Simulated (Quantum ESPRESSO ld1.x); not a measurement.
Q: All-electron atom: Pa XXXVII in [Kr] 4d10 4f9. Method: scalar-relativistic Kohn-Sham, LDA (Slater exchange, VWN5 correlation), spin-polarised, spherical densities, point nucleus; open shells are filled with parallel spins first; computed with ld1.x of Quantum ESPRESSO 7.5. Some entries of the table are withheld. Estimate them.

| orbital | occ. | eigenvalue (eV) | <r^2> (bohr^2) |
|---|---|---|---|
| 1s down | 1 | -114262 | 0.0002697 |
| 1s up | 1 | -114262 | 0.0002697 |
| 2s up | 1 | -22315.4 | 0.004036 |
| 2s down | 1 | -22315.0 | 0.004035 |
| 2p up | 3 | -18817.6 | 0.003590 |
| 2p down | 3 | -18817.2 | 0.003590 |
| 3s up | 1 | -6550.30 | 0.02574 |
| 3s down | 1 | -6543.32 | 0.02571 |
| 3p up | 3 | -5575.52 | 0.02745 |
| 3p down | 3 | -5568.23 | 0.02741 |
| 3d up | 5 | -4721.57 | 0.02278 |
| 3d down | 5 | -4715.78 | 0.02274 |
| 4s up | 1 | -2520.33 | 0.1134 |
| 4s down | 1 | -2510.53 | 0.1136 |
| 4p up | 3 | -2189.19 | 0.1292 |
| 4p down | 3 | -2180.02 | 0.1295 |
| 4d up | 5 | -1859.10 | 0.1353 |
| 4d down | 5 | -1850.07 | 0.1357 |
| 4f up | 7 | -1521.36 | 0.1222 |
| 4f down | 2 | -1511.09 | 0.1229 |
| 5s up | 0 | -1291.69 | 0.3822 |
| 5s down | 0 | -1287.14 | 0.3838 |
| 5p up | 0 | -1159.60 | (1) |
| 5p down | 0 | -1155.56 | (2) |

A: 
(1) 5p up <r^2> (bohr^2): 0.4374
(2) 5p down <r^2> (bohr^2): 0.4395

The calculation behind this took 0.93 s of wall time on one thread (processor not recorded).
